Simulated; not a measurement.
Problem. Neutral bohrium, [Rn] 5f14 6d5 7s2. Method: non-relativistic Kohn-Sham, LDA (Slater exchange, Perdew-Wang correlation), spin-polarised, spherical densities, point nucleus; computed with a radial shooting solver on a logarithmic mesh with Libxc functionals. Every spin shell is full or empty, so the densities are truly spherical. Functionals are evaluated on that one density, not self-consistently. Rank these exchange functionals by their error against the exact value of the orbitals, and give that value: LDA, RPBE, PW91, AM05, SOGGA, B86b, TPSS, SCAN, r2SCAN, MVS.

Solution. Exact: -552.957 hartree. From best to worst, with 100 (|E| - |E exact|)/|E exact| (equal figures are ties): MVS +0.02, B86b -0.02, SCAN -0.03, PW91 +0.03, RPBE -0.24, r2SCAN -0.25, TPSS -0.49, SOGGA -1.60, AM05 -3.18, LDA -3.32.

Cost: the run behind this took 0.3 s (wall time) on one thread (processor not recorded).
